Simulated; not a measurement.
Reaction (formal exchange of groups at the Si–O bond): `O[Si](O)(O)O` + `CCC[SiH2]O` → `O[SiH2]C[Si](O)(O)O` + `CCO`

Calculated with an electronic-structure code (gas phase, PBE0-D4/def2-TZVP geometries, no zero-point term in ΔE). CCSD(T)/CBS adds triple-zeta CCSD(T) − MP2 to the extrapolated MP2 energy (def2 sets, frozen cores). This one scheme is used for every species. Functionals use def2-TZVPP. One conformer a species, not always the lowest.

```tsv
level	ΔE (kcal/mol)
r2SCAN	27.9
SCS-MP2/def2-QZVPP	30.8
```

**Question.** What does CCSD(T)/CBS give? (Estimate.)

**Answer.** Computed: +29.5 kcal/mol. The listed levels differ from it by -1.6, 1.3 kcal/mol.

Largest T1 diagnostic among the species: 0.011.

The D4 term adds −0.8 kcal/mol with B3LYP and −0.4 kcal/mol with PBE0; it sums over pairs of atoms, weighted by their polarisabilities, and B3LYP, whose exchange is more repulsive, gets the larger term. From PBE to PBE0 (25 % exact exchange), in def2-TZVPP and without D4, ΔE moves by +1.6 kcal/mol.

B3LYP here is the variant with VWN-RPA as its local correlation; programs differ in this.

CCSD(T)/CBS has its own doubt, a few kJ/mol and more with outer-core shells, so smaller differences from it don't rank the levels.

Wall-clock times of runs on species here: PBE0-D4/def2-TZVP vibrational analysis (2 runs), 63 s to 4.1 min each. They ran on 2 threads (processor not recorded). Development build of the program.
